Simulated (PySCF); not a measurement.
PySCF job for C2H2Cl2, SMILES Cl/C=C\Cl, PBE/def2-TZVPD. The structure is a stationary point at ωB97X-D3(BJ)/def2-SVP.

```python
import numpy as np
from pyscf import gto, scf, dft, lo
from pyscf.data import radii
from pyscf.prop.polarizability import rks as pol

mol = gto.M(
    atom='''
    Cl    0.00000000    1.62627387   -0.45440655
    C     0.00000000    0.66627265    0.96953134
    C     0.00000000   -0.66627265    0.96953135
    Cl    0.00000000   -1.62627388   -0.45440655
    H     0.00000000    1.22583552    1.90772334
    H     0.00000000   -1.22583550    1.90772334
    ''',
    basis='def2-TZVPD',
    charge=0,
    spin=0,
    symmetry=True,
    max_memory=1600,
    verbose=4,
)
mf = dft.RKS(mol, xc='pbe').density_fit(auxbasis='def2-universal-jkfit')
mf.grids.level = 3
mf.conv_tol = 1e-10
mf.max_cycle = 100
mf.kernel()
mf.analyze()

# [left out here: the lines that compute and print the populations, bond orders and multipoles]
```

Output:

```
PySCF version 2.14.0

[INPUT] verbose = 4
[INPUT] num. atoms = 6
[INPUT] num. electrons = 48
[INPUT] charge = 0
[INPUT] spin (= nelec alpha-beta = 2S) = 0
[INPUT] symmetry True subgroup None
[INPUT] Mole.unit = angstrom
[INPUT] Symbol           X                Y                Z      unit          X                Y                Z       unit  Magmom
[INPUT]  1 Cl     0.000000000000   1.626273870000  -0.454406550000 AA    0.000000000000   3.073212217837  -0.858703928708 Bohr   0.0
[INPUT]  2 C      0.000000000000   0.666272650000   0.969531340000 AA    0.000000000000   1.259072832788   1.832148701783 Bohr   0.0
[INPUT]  3 C      0.000000000000  -0.666272650000   0.969531350000 AA    0.000000000000  -1.259072832788   1.832148720680 Bohr   0.0
[INPUT]  4 Cl     0.000000000000  -1.626273880000  -0.454406550000 AA    0.000000000000  -3.073212236734  -0.858703928708 Bohr   0.0
[INPUT]  5 H      0.000000000000   1.225835520000   1.907723340000 AA    0.000000000000   2.316493406564   3.605074634041 Bohr   0.0
[INPUT]  6 H      0.000000000000  -1.225835500000   1.907723340000 AA    0.000000000000  -2.316493368769   3.605074634041 Bohr   0.0

nuclear repulsion = 185.580419721736
point group symmetry = C2v
symmetry origin: [ 0.00000000e+00 -5.90539423e-09  4.72431533e-09]
symmetry axis x: [-1. -0. -0.]
symmetry axis y: [0.00000000e+00 1.00000000e+00 1.03786689e-09]
symmetry axis z: [ 0.00000000e+00 -1.03786689e-09  1.00000000e+00]
num. orbitals of irrep A1 = 63
num. orbitals of irrep A2 = 29
num. orbitals of irrep B1 = 29
num. orbitals of irrep B2 = 63
number of shells = 68
number of NR pGTOs = 270
number of NR cGTOs = 184
basis = def2-TZVPD
ecp = {}


******** <class 'pyscf.df.df_jk.DFSymAdaptedRKS'> ********
method = DFSymAdaptedRKS
initial guess = minao
damping factor = 0
level_shift factor = 0
DIIS = <class 'pyscf.scf.diis.CDIIS'>
diis_start_cycle = 1
diis_space = 8
diis_damp = 0
SCF conv_tol = 1e-10
SCF conv_tol_grad = None
SCF max_cycles = 100
direct_scf = False
XC library pyscf.dft.libxc version 7.1.2
    S. Lehtola, C. Steigemann, M. J. T. Oliveira, and M. A. L. Marques,  SoftwareX 7, 1–5 (2018)
XC functionals = pbe
    J. P. Perdew, K. Burke, and M. Ernzerhof,  Phys. Rev. Lett. 77, 3865 (1996)
    J. P. Perdew, K. Burke, and M. Ernzerhof,  Phys. Rev. Lett. 78, 1396 (1997)
    J. P. Perdew, K. Burke, and M. Ernzerhof,  Phys. Rev. Lett. 77, 3865 (1996)
    J. P. Perdew, K. Burke, and M. Ernzerhof,  Phys. Rev. Lett. 78, 1396 (1997)
radial grids:
    Treutler-Ahlrichs [JCP 102, 346 (1995); DOI:10.1063/1.469408] (M4) radial grids

becke partition: Becke, JCP 88, 2547 (1988); DOI:10.1063/1.454033
pruning grids: <function nwchem_prune>
grids dens level: 3
symmetrized grids: True
atomic radii adjust function: <function treutler_atomic_radii_adjust>
small_rho_cutoff = 0
Freeze 0 electrons in irreps []
    48 free electrons in irreps A1 A2 B1 B2
Set gradient conv threshold to 1e-05
Initial guess from minao.
tot grids = 85616
init E= -997.729094391636
HOMO (B1) = -0.269889935116623  LUMO (A2) = -0.0880189134181002  gap/eV = 4.94896
cycle= 1 E= -997.356993566673  delta_E= 0.372  |g|= 0.251  |ddm|=  2.2
HOMO (B1) = -0.196518304760144  LUMO (A2) = -0.0292938438457817  gap/eV = 4.55041
cycle= 2 E= -997.357150351101  delta_E= -0.000157  |g|= 0.239  |ddm|= 0.514
HOMO (B1) = -0.23472267350783  LUMO (A2) = -0.0651898791577903  gap/eV = 4.61322
cycle= 3 E= -997.370857872493  delta_E= -0.0137  |g|= 0.0814  |ddm|= 0.308
HOMO (B1) = -0.230391584161064  LUMO (A2) = -0.0568740888253014  gap/eV = 4.72165
cycle= 4 E= -997.372069837624  delta_E= -0.00121  |g|= 0.0452  |ddm|= 0.0909
HOMO (B1) = -0.230559104450506  LUMO (A2) = -0.0587764310718182  gap/eV = 4.67444
cycle= 5 E= -997.372562900812  delta_E= -0.000493  |g|= 0.00591  |ddm|= 0.036
HOMO (B1) = -0.230565603088984  LUMO (A2) = -0.0585794795680705  gap/eV = 4.67998
cycle= 6 E= -997.3725715781  delta_E= -8.68e-06  |g|= 0.00128  |ddm|= 0.00761
HOMO (B1) = -0.230557757355838  LUMO (A2) = -0.0586217460992593  gap/eV = 4.67862
cycle= 7 E= -997.372572012634  delta_E= -4.35e-07  |g|= 0.000191  |ddm|= 0.0012
HOMO (B1) = -0.23055398493015  LUMO (A2) = -0.0586202328697105  gap/eV = 4.67856
cycle= 8 E= -997.372572022848  delta_E= -1.02e-08  |g|= 3.93e-05  |ddm|= 0.0003
HOMO (B1) = -0.23055534155483  LUMO (A2) = -0.0586211031309034  gap/eV = 4.67857
cycle= 9 E= -997.37257202318  delta_E= -3.32e-10  |g|= 1.26e-05  |ddm|= 4.36e-05
HOMO (B1) = -0.230555162040567  LUMO (A2) = -0.0586207137749089  gap/eV = 4.67857
cycle= 10 E= -997.372572023224  delta_E= -4.41e-11  |g|= 9.09e-07  |ddm|= 1.73e-05
HOMO (B1) = -0.230555253460127  LUMO (A2) = -0.058620895821651  gap/eV = 4.67857
Extra cycle  E= -997.372572023222  delta_E= 1.82e-12  |g|= 1.27e-06  |ddm|= 2.89e-06
converged SCF energy = -997.372572023222
**** SCF Summaries ****
Total Energy =                        -997.372572023222119
Nuclear Repulsion Energy =             185.580419721735979
One-electron Energy =                -1743.455948985587156
[...]
 ** Mulliken pop on meta-lowdin orthogonal AOs  **
 ** Mulliken pop  **
pop of  0 Cl 1s           1.99999
pop of  0 Cl 2s           1.99962
pop of  0 Cl 3s           1.85805
pop of  0 Cl 4s           0.00304
pop of  0 Cl 5s           0.00046
pop of  0 Cl 6s           0.00025
pop of  0 Cl 2px          1.99990
pop of  0 Cl 2py          1.99989
pop of  0 Cl 2pz          1.99987
pop of  0 Cl 3px          1.90246
pop of  0 Cl 3py          1.74120
pop of  0 Cl 3pz          1.46571
pop of  0 Cl 4px          0.00133
pop of  0 Cl 4py          0.00331
pop of  0 Cl 4pz          0.00490
pop of  0 Cl 5px          0.00011
pop of  0 Cl 5py          0.00036
pop of  0 Cl 5pz          0.00045
pop of  0 Cl 6px          0.00012
pop of  0 Cl 6py          0.00013
pop of  0 Cl 6pz          0.00015
pop of  0 Cl 7px          0.00002
pop of  0 Cl 7py          0.00005
pop of  0 Cl 7pz          0.00008
pop of  0 Cl 3dxy         0.00223
pop of  0 Cl 3dyz         0.00677
pop of  0 Cl 3dz^2        0.00392
pop of  0 Cl 3dxz         0.00443
pop of  0 Cl 3dx2-y2      0.00139
pop of  0 Cl 4dxy         0.00001
pop of  0 Cl 4dyz         0.00014
pop of  0 Cl 4dz^2        0.00049
pop of  0 Cl 4dxz         0.00004
pop of  0 Cl 4dx2-y2      0.00023
pop of  0 Cl 5dxy         0.00009
pop of  0 Cl 5dyz         0.00021
pop of  0 Cl 5dz^2        0.00025
pop of  0 Cl 5dxz         0.00028
pop of  0 Cl 5dx2-y2      0.00015
pop of  0 Cl 4f-3         0.00003
pop of  0 Cl 4f-2         0.00014
pop of  0 Cl 4f-1         0.00042
pop of  0 Cl 4f+0         0.00016
pop of  0 Cl 4f+1         0.00010
pop of  0 Cl 4f+2         0.00020
pop of  0 Cl 4f+3         0.00003
pop of  1 C 1s            1.99986
pop of  1 C 2s            1.02094
pop of  1 C 3s            0.00446
pop of  1 C 4s            0.00109
pop of  1 C 5s            0.00032
pop of  1 C 6s            0.00033
pop of  1 C 2px           1.08210
pop of  1 C 2py           1.03407
pop of  1 C 2pz           0.97478
pop of  1 C 3px           0.00094
pop of  1 C 3py           0.00467
pop of  1 C 3pz           0.00448
pop of  1 C 4px           0.00017
pop of  1 C 4py           0.00146
pop of  1 C 4pz           0.00042
pop of  1 C 3dxy          0.00117
pop of  1 C 3dyz          0.00141
pop of  1 C 3dz^2         0.00273
pop of  1 C 3dxz          0.00146
pop of  1 C 3dx2-y2       0.00273
pop of  1 C 4dxy          0.00007
pop of  1 C 4dyz          0.00103
pop of  1 C 4dz^2         0.00009
pop of  1 C 4dxz          0.00022
pop of  1 C 4dx2-y2       0.00014
pop of  1 C 5dxy          0.00014
pop of  1 C 5dyz          0.00028
pop of  1 C 5dz^2         0.00025
pop of  1 C 5dxz          0.00076
pop of  1 C 5dx2-y2       0.00033
pop of  1 C 4f-3          0.00071
pop of  1 C 4f-2          0.00011
pop of  1 C 4f-1          0.00148
pop of  1 C 4f+0          0.00023
pop of  1 C 4f+1          0.00024
pop of  1 C 4f+2          0.00066
pop of  1 C 4f+3          0.00039
pop of  2 C 1s            1.99986
pop of  2 C 2s            1.02094
pop of  2 C 3s            0.00446
pop of  2 C 4s            0.00109
pop of  2 C 5s            0.00032
pop of  2 C 6s            0.00033
pop of  2 C 2px           1.08210
pop of  2 C 2py           1.03407
pop of  2 C 2pz           0.97478
pop of  2 C 3px           0.00094
pop of  2 C 3py           0.00467
pop of  2 C 3pz           0.00448
pop of  2 C 4px           0.00017
pop of  2 C 4py           0.00146
pop of  2 C 4pz           0.00042
pop of  2 C 3dxy          0.00117
pop of  2 C 3dyz          0.00141
pop of  2 C 3dz^2         0.00273
pop of  2 C 3dxz          0.00146
pop of  2 C 3dx2-y2       0.00273
pop of  2 C 4dxy          0.00007
pop of  2 C 4dyz          0.00103
pop of  2 C 4dz^2         0.00009
pop of  2 C 4dxz          0.00022
pop of  2 C 4dx2-y2       0.00014
pop of  2 C 5dxy          0.00014
pop of  2 C 5dyz          0.00028
pop of  2 C 5dz^2         0.00025
pop of  2 C 5dxz          0.00076
pop of  2 C 5dx2-y2       0.00033
pop of  2 C 4f-3          0.00071
pop of  2 C 4f-2          0.00011
pop of  2 C 4f-1          0.00148
pop of  2 C 4f+0          0.00023
pop of  2 C 4f+1          0.00024
pop of  2 C 4f+2          0.00066
pop of  2 C 4f+3          0.00039
pop of  3 Cl 1s           1.99999
pop of  3 Cl 2s           1.99962
pop of  3 Cl 3s           1.85805
pop of  3 Cl 4s           0.00304
pop of  3 Cl 5s           0.00046
pop of  3 Cl 6s           0.00025
pop of  3 Cl 2px          1.99990
pop of  3 Cl 2py          1.99989
pop of  3 Cl 2pz          1.99987
pop of  3 Cl 3px          1.90246
pop of  3 Cl 3py          1.74120
pop of  3 Cl 3pz          1.46571
pop of  3 Cl 4px          0.00133
pop of  3 Cl 4py          0.00331
pop of  3 Cl 4pz          0.00490
pop of  3 Cl 5px          0.00011
pop of  3 Cl 5py          0.00036
pop of  3 Cl 5pz          0.00045
pop of  3 Cl 6px          0.00012
pop of  3 Cl 6py          0.00013
pop of  3 Cl 6pz          0.00015
pop of  3 Cl 7px          0.00002
pop of  3 Cl 7py          0.00005
pop of  3 Cl 7pz          0.00008
pop of  3 Cl 3dxy         0.00223
pop of  3 Cl 3dyz         0.00677
pop of  3 Cl 3dz^2        0.00392
pop of  3 Cl 3dxz         0.00443
pop of  3 Cl 3dx2-y2      0.00139
pop of  3 Cl 4dxy         0.00001
pop of  3 Cl 4dyz         0.00014
pop of  3 Cl 4dz^2        0.00049
pop of  3 Cl 4dxz         0.00004
pop of  3 Cl 4dx2-y2      0.00023
pop of  3 Cl 5dxy         0.00009
pop of  3 Cl 5dyz         0.00021
pop of  3 Cl 5dz^2        0.00025
pop of  3 Cl 5dxz         0.00028
pop of  3 Cl 5dx2-y2      0.00015
pop of  3 Cl 4f-3         0.00003
pop of  3 Cl 4f-2         0.00014
pop of  3 Cl 4f-1         0.00042
pop of  3 Cl 4f+0         0.00016
pop of  3 Cl 4f+1         0.00010
pop of  3 Cl 4f+2         0.00020
pop of  3 Cl 4f+3         0.00003
pop of  4 H 1s            0.83758
pop of  4 H 2s            0.00510
pop of  4 H 3s            0.00304
pop of  4 H 2px           0.00069
pop of  4 H 2py           0.00095
pop of  4 H 2pz           0.00083
pop of  4 H 3px           0.00028
pop of  4 H 3py           0.00098
pop of  4 H 3pz           0.00069
pop of  5 H 1s            0.83758
pop of  5 H 2s            0.00510
pop of  5 H 3s            0.00304
pop of  5 H 2px           0.00069
pop of  5 H 2py           0.00095
pop of  5 H 2pz           0.00083
pop of  5 H 3px           0.00028
pop of  5 H 3py           0.00098
pop of  5 H 3pz           0.00069
 [note: PySCF takes these on meta-Lowdin orbitals]
 ** Mulliken atomic charges  **
charge of    0Cl =     -0.00317
charge of    1C =     -0.14668
charge of    2C =     -0.14668
charge of    3Cl =     -0.00317
charge of    4H =      0.14985
charge of    5H =      0.14985
Dipole moment(X, Y, Z, Debye):  0.00000,  0.00000,  1.74368
Mulliken charges [-0.1938 -0.0602 -0.0602 -0.1938  0.254   0.254 ] spin [0. 0. 0. 0. 0. 0.]
lowdin charges [ 0.6088 -0.6779 -0.6779  0.6088  0.0692  0.0692] spin [0. 0. 0. 0. 0. 0.]
meta_lowdin charges [-0.0032 -0.1467 -0.1467 -0.0032  0.1498  0.1498] spin [0. 0. 0. 0. 0. 0.]
IAO charges [ 0.0162 -0.199  -0.199   0.0162  0.1828  0.1828] spin [0. 0. 0. 0. 0. 0.]
bond order Cl1-C2: Mayer 0.932, Wiberg (Lowdin) 2.234
bond order Cl1-C3: Mayer 0.157, Wiberg (Lowdin) 0.462
bond order C2-C3: Mayer 1.883, Wiberg (Lowdin) 2.093
bond order Cl1-Cl4: Mayer 0.053, Wiberg (Lowdin) 0.210
bond order C2-Cl4: Mayer 0.157, Wiberg (Lowdin) 0.462
bond order C3-Cl4: Mayer 0.932, Wiberg (Lowdin) 2.234
bond order Cl1-H5: Mayer -0.013, Wiberg (Lowdin) 0.183
bond order C2-H5: Mayer 0.885, Wiberg (Lowdin) 0.857
bond order C3-H5: Mayer 0.013, Wiberg (Lowdin) 0.228
bond order C2-H6: Mayer 0.013, Wiberg (Lowdin) 0.228
bond order C3-H6: Mayer 0.885, Wiberg (Lowdin) 0.857
bond order Cl4-H6: Mayer -0.013, Wiberg (Lowdin) 0.183
dipole / D [0.     0.     1.7437] traceless quadrupole (Buckingham) / D A [[-3.4468  0.      0.    ]
 [ 0.     -1.8122  0.    ]
 [ 0.      0.      5.259 ]]
ESP charges [-0.0125 -0.1806 -0.1806 -0.0125  0.1931  0.1931]
Isotropic polarizability 56.5777108879
Polarizability anisotropy 29.8774472333
```

The calculation finished and met its thresholds.
